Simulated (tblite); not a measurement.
Input of a run (GFN2-xTB geometry optimisation, gas phase (tblite 0.8.0)), started from a force field or distance geometry:
```
{"job": {"kind": "relax", "xc": "GFN2-xTB", "basis": "xTB"}, "charge": 0, "multiplicity": 2}
C      2.620900    -0.574200    -0.372500
N      1.241500    -0.155500    -0.581300
C      0.465800     0.244800     0.493500
O      0.911400     0.299700     1.629500
C     -0.991300     0.669100     0.152100
C     -1.641900    -0.079300    -0.945800
O     -2.774600    -0.320800    -0.205000
C     -2.099400     0.104200     1.012400
H      3.052000    -0.831400    -1.339000
H      3.170500     0.246500     0.089400
H      2.630300    -1.443200     0.288500
H      0.853300    -0.196500    -1.502500
H     -1.075900     1.755600     0.003800
H     -1.821000     0.203700    -1.968500
H     -1.852500    -0.743700     1.649300
H     -2.696800     0.830000     1.584700
```

Output (eV, eV/Å):
```
step      E/eV     max force
  0    -700.33336    1.917
  1    -700.42563    0.549
  2    -700.45179    0.509
  3    -700.46945    0.451
  4    -700.48346    0.308
  5    -700.49298    0.256
  6    -700.50170    0.268
  7    -700.51110    0.244
  8    -700.51577    0.156
  9    -700.51815    0.103
 10    -700.51998    0.133
 11    -700.52207    0.149
 12    -700.52412    0.121
 13    -700.52578    0.095
 14    -700.52716    0.098
 15    -700.52861    0.100
 16    -700.53026    0.107
 17    -700.53203    0.102
 18    -700.53366    0.096
 19    -700.53490    0.098
 20    -700.53569    0.065
 21    -700.53620    0.050
 22    -700.53660    0.051
 23    -700.53696    0.049
 24    -700.53729    0.047
 25    -700.53757    0.045
 26    -700.53786    0.040
 27    -700.53818    0.046
 28    -700.53855    0.053
 29    -700.53894    0.047
 30    -700.53930    0.045
 31    -700.53963    0.048
 32    -700.53993    0.056
 33    -700.54022    0.052
 34    -700.54051    0.046
 35    -700.54077    0.041
 36    -700.54102    0.036
 37    -700.54126    0.041
 38    -700.54158    0.053
 39    -700.54204    0.062
 40    -700.54272    0.070
 41    -700.54357    0.072
 42    -700.54452    0.086
 43    -700.54566    0.106
 44    -700.54702    0.110
 45    -700.54848    0.092
 46    -700.55026    0.111
 47    -700.55269    0.124
 48    -700.55537    0.168
 49    -700.55623    0.320
 50    -700.55959    0.161
 51    -700.56079    0.322
 52    -700.56417    0.101
 53    -700.56807    0.139
 54    -700.57251    0.204
 55    -700.57750    0.185
 56    -700.58035    0.114
 57    -700.58323    0.098
 58    -700.58576    0.117
 59    -700.58708    0.286
 60    -700.58817    0.139
 61    -700.59048    0.109
 62    -700.59397    0.186
 63    -700.59746    0.183
 64    -700.60187    0.130
 65    -700.60508    0.116
 66    -700.60716    0.116
 67    -700.60867    0.207
 68    -700.61164    0.116
 69    -700.61687    0.119
 70    -700.61999    0.124
 71    -700.62115    0.166
 72    -700.62196    0.103
 73    -700.62280    0.048
 74    -700.62324    0.059
 75    -700.62383    0.083
 76    -700.62427    0.067
 77    -700.62467    0.040
 78    -700.62498    0.044
 79    -700.62526    0.064
 80    -700.62554    0.055
 81    -700.62583    0.037
 82    -700.62604    0.030
 83    -700.62616    0.032
 84    -700.62624    0.030
 85    -700.62631    0.022
 86    -700.62638    0.020
 87    -700.62643    0.014
 88    -700.62646    0.014
 89    -700.62649    0.015
 90    -700.62653    0.016
 91    -700.62659    0.020
 92    -700.62666    0.024
 93    -700.62673    0.028
 94    -700.62682    0.028
 95    -700.62696    0.033
 96    -700.62716    0.042
 97    -700.62737    0.039
 98    -700.62752    0.028
 99    -700.62761    0.023
100    -700.62768    0.018
101    -700.62777    0.020
102    -700.62785    0.020
103    -700.62790    0.022
104    -700.62793    0.024
105    -700.62796    0.023
106    -700.62800    0.016
107    -700.62805    0.017
108    -700.62810    0.016
109    -700.62813    0.013
110    -700.62816    0.011
111    -700.62818    0.010
```

Problem. Summarise the run.

Solution. The energy falls by 28.4 kJ/mol over 111 L-BFGS steps, the largest force on an atom goes from 1.92 to 0.010 eV/Å, and the atoms move by 0.507 Å rms after alignment. The bond that changes most is N2–C3 (ends: nitrogen bonded to 2 C and H; carbon bonded to C, N and O), which shortens by 0.040 Å. Bonds longer at the end by more than 0.005 Å: 4 of 16; shorter: 7. Among the angles that change most is C6–C5–H13, from 111.5° to 118.0°. Among the dihedrals that turn most is H9–C1–N2–C3, from -179° to -114°. The energy never rose by more than 1e-5 eV on the way. The first step brought 31 % of the lowering.

Problem. What are the final bond lengths?

Solution. C1–N2 1.440 Å, N2–C3 1.344 Å, C3=O4 1.211 Å, C3–C5 1.534 Å, C5–C6 1.491 Å, C6–O7 1.388 Å, O7–C8 1.430 Å, C5–C8 1.543 Å, C1–H9 1.092 Å, C1–H10 1.089 Å, C1–H11 1.091 Å, N2–H12 1.015 Å, C5–H13 1.094 Å, C6–H14 1.074 Å, C8–H15 1.092 Å, C8–H16 1.091 Å. Numbering counts from 1 in the input's order; the species is `CNC(=O)[C@H]1[CH]OC1` [radical].

Its GFN2-xTB frequencies are all real (lowest 49 cm⁻¹).

One conformer stands for the species.

These are computed values.

Wall-clock times with 16 atoms in the input: GFN2-xTB harmonic vibrations run, 0.37 s; GFN2-xTB geometry optimisation, 0.51 s. They ran on one thread of Arm Neoverse V2. Each time covers all that its run computed. The hosts were shared with other jobs.
